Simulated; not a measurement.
`C[N]([SiH3])[GaH2]` + `[OH][Ga]([F])[F]` → `[F][Ga]([F])[O][SiH3]` + `C[NH][GaH2]` at 700 K and 1 bar (ligand exchange at the Si–N bond).

Calculated with an electronic-structure code (gas phase, PBE0-D4/def2-TZVP geometries, no zero-point term in ΔE). CCSD(T)/CBS adds triple-zeta CCSD(T) − MP2 to the extrapolated MP2 energy (def2 sets, frozen cores). For Ga outer-core shells are correlated without core-valence functions, which leaves a few kJ/mol of doubt a bond. Scalar relativity is left out up to krypton. Each species was taken in one conformer, which may not be the lowest.

| species | CCSD(T)/CBS energy (Eh) | H − E (kJ/mol) | S (J/(mol·K)) |
| --- | --- | --- | --- |
| `C[N]([SiH3])[GaH2]` | -2310.60002 | 302.8 | 484.8 |
| `[OH][Ga]([F])[F]` | -2199.41346 | 98.2 | 386.2 |
| `[F][Ga]([F])[O][SiH3]` | -2489.72997 | 163.8 | 497.0 |
| `C[NH][GaH2]` | -2020.30020 | 238.5 | 394.5 |

H − E and S are ideal-gas, rigid-rotor, harmonic terms from PBE0-D4/def2-TZVP, for one conformer and one mirror image of each species. 1 Eh = 2625.50 kJ/mol, R = 8.31446 J/(mol·K).

**Question.** By hand: ΔE, ΔH, ΔS and ΔG.

**Answer.** ΔE = (-2489.72997) + (-2020.30020) − (-2310.60002) − (-2199.41346) = -0.01669 Eh = -43.8 kJ/mol. Δ(H − E) = 163.8 + 238.5 − 302.8 − 98.2 = 1.3, so ΔH = -42.5 kJ/mol. ΔS = 497.0 + 394.5 − 484.8 − 386.2 = 20.5 J/(mol·K). ΔG = -42.5 − 700 × (20.5)/1000 = -56.9 kJ/mol.

**Question.** By hand: the equilibrium constant, and the temperature at which ΔG would vanish if ΔH and ΔS stayed fixed.

**Answer.** log₁₀ K = −ΔG/(RT ln 10) = 4.2. ΔH and −TΔS have one sign here, so there is no such temperature.

TΔS isn't small against ΔH here. A doubt of 5 kJ/mol in ΔE shifts log₁₀ K by 0.4 here. Other conformers and mirror images would add mixing entropy, several J/(mol·K) or more a flexible species. Modes under 60 cm⁻¹, often nearly free rotors, make the harmonic entropy too high. These are equilibria of isolated gas molecules and say nothing of rates. Largest T1 diagnostic: 0.015 (customary marks: 0.02 for closed shells, 0.045 for open ones).

Wall-clock times of runs on species here (5 to 12 atoms): PBE0-D4/def2-TZVP relaxation (4 runs), 11 to 30 s each; PBE0-D4/def2-TZVP vibrational analysis (4 runs), 33 s to 2.7 min each. They ran on 4 threads of Arm Neoverse V1 or Arm Neoverse V2. The hosts were shared, so the times are rough. The program was a development build.
